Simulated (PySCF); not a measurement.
Ni(CO)4, C₄NiO₄ (singlet state).
Geometry (PBE0-D3(BJ)/def2-SVP, Å), atoms numbered from 1 in this order:
```xyz
9
C4NiO4 angstrom
Ni    -0.0104    0.0008    0.0088
C     -0.0146   -0.0179    1.8198
O     -0.0081   -0.0288    2.9576
C      1.6991    0.0005   -0.5832
O      2.7732   -0.0016   -0.9581
C     -0.8473    1.4885   -0.5958
O     -1.3659    2.4238   -0.9841
C     -0.8526   -1.4700   -0.6281
O     -1.3733   -2.3953   -1.0370
```

The closed-shell ground state was solved at several levels (PySCF, density fitting, gas phase, non-relativistic). The dipole stays under 0.02 D at every level.

```csv
level,basis functions,total energy (Eh),HOMO (eV),LUMO (eV),gap (eV)
PBE0/pcSseg-1 (pcSseg-2 on Ni),209,-1960.9863,-7.76,-1.06,6.70
B3LYP/pcSseg-1 (pcSseg-2 on Ni),209,-1961.7880,-7.51,-1.31,6.20
PBE/pcJ-1 (pcSseg-1 on Ni),261,-1960.9285,-6.52,-2.11,4.41
```

**Question.** Estimate the row for CAM-B3LYP/def2-SVPD, a basis of 206 functions; the other rows only guide the guess.

**Answer.** Total energy -1961.1307 Eh, HOMO -9.12 eV, LUMO 0.02 eV, gap 9.14 eV.

**Question.** Over all these levels, which gives the widest orbital gap and which the narrowest?

**Answer.** CAM-B3LYP/def2-SVPD (range-separated hybrid) has the widest, 9.14 eV, and PBE/pcJ-1 (pcSseg-1 on Ni) (GGA) the narrowest, 4.41 eV. Functional and basis both differ between the two, so the spread mixes both effects.

Cost: 4 timed runs behind this (inputs of 9 atoms) took 39 s to 2.3 min of wall time each, on one thread (processor not recorded). Of these: PBE/pcJ-1 Ni:pcSseg-1 indirect spin-spin coupling, 77 s; TDDFT CAM-B3LYP/def2-SVPD, 2.3 min. This isn't a like-for-like benchmark.
